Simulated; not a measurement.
A geometry optimisation was started from the structure below. C3H10Al2 (intended: SMILES C[C](C)([AlH2])[AlH2]), torsions set: H6-C1-C2-Al4 = -120 deg, Al4-C2-C3-H9 = -60 deg, Al5-C2-Al4-H12 = 0 deg.

```xyz
15

C      0.2583    -0.1360     1.5362
C      0.0338    -0.0325     0.0233
C      0.9514    -1.0078    -0.7230
Al     0.3886     1.8500    -0.5941
Al    -1.8897    -0.4313    -0.4126
H      1.0553    -0.8772     1.7616
H      0.5640     0.8461     1.9577
H     -0.6737    -0.4613     2.0467
H      0.7748    -0.9550    -1.8192
H      2.0183    -0.7651    -0.5281
H      0.7650    -2.0511    -0.3883
H     -0.7831     2.6913    -1.2778
H      1.8352     2.4996    -0.4055
H     -2.2492    -1.6349    -1.3978
H     -3.0490     0.4650     0.2208
```
Charge 0, spin multiplicity 1.

The numbers are results of B3LYP (VWN5)-D3(BJ)/def2-TZVP, restricted, not measurements.

After 27 energy evaluations the energy has fallen by 7.97 kcal/mol and the intended bonds are there. The end point (C1): minimum. The set torsions now read -167, -67, -27°.

Final geometry:
Bond lengths (Å): C1–C2 1.543, C1–H6 1.097, C1–H7 1.097, C1–H8 1.093, C2–C3 1.555, C2–Al4 1.974, C2–Al5 1.944, C3–H9 1.094, C3–H10 1.100, C3–H11 1.096, Al4–H12 1.589, Al4–H13 1.583, Al5–H14 1.586, Al5–H15 1.588; angles (°): C2–C1–H6 111.3, C2–C1–H7 112.4, C2–C1–H8 112.4, H6–C1–H7 106.3, H6–C1–H8 107.0, H7–C1–H8 107.1, C1–C2–C3 110.3, C1–C2–Al4 110.3, C1–C2–Al5 115.0, C3–C2–Al4 100.1, C3–C2–Al5 114.3, Al4–C2–Al5 105.7, C2–C3–H9 113.1, C2–C3–H10 113.0, C2–C3–H11 110.8, H9–C3–H10 107.5, H9–C3–H11 106.5, H10–C3–H11 105.5, C2–Al4–H12 120.5, C2–Al4–H13 119.0, H12–Al4–H13 120.3, C2–Al5–H14 121.0, C2–Al5–H15 118.5, H14–Al5–H15 120.3.

The multiplicity was held at 1; other spin states were not compared, and one may lie lower. Bonds are judged by distance (1.2 times the sum of covalent radii, 1.32 for bridging hydrogen, 1.5 where pieces are held stiffly; atoms across a flat four-ring of two O, N, S or halogen bridges, and doubly bridged s-block atoms, are not joined).
